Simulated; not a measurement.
Calculated with an electronic-structure code (gas phase, PBE0-D4/def2-TZVP geometries, no zero-point term in ΔE). CCSD(T)/CBS is the MP2 limit (def2-TZVPP, def2-QZVPP) plus CCSD(T) − MP2 in def2-TZVPP, frozen cores. Functionals use def2-TZVPP. Each species was taken in one conformer, which may not be the lowest.

`[SiH3]OC[SiH2]Cl` + `OCF` → `FCO[SiH3]` + `OC[SiH2]Cl`  (ligand exchange at the Si–O bond)

```
  level  ΔE (kJ/mol)
PBE0-D4          5.3
 B2PLYP          6.6
```

Question: What does CCSD(T)/CBS give? (An estimate is asked.)

Answer: Computed: +6.3 kJ/mol. The listed levels differ from it by -1.0, 0.3 kJ/mol.

Largest T1 diagnostic among the species: 0.012.

CCSD(T)/CBS has its own doubt, a few kJ/mol and more with outer-core shells, so smaller differences from it don't rank the levels.

Wall times of runs on species here: PBE0-D4/def2-TZVP vibrational analysis (3 runs), 24 s to 2.5 min each. They ran on 2 threads of Arm Neoverse V1 (where recorded). Some shared hosts; development build.
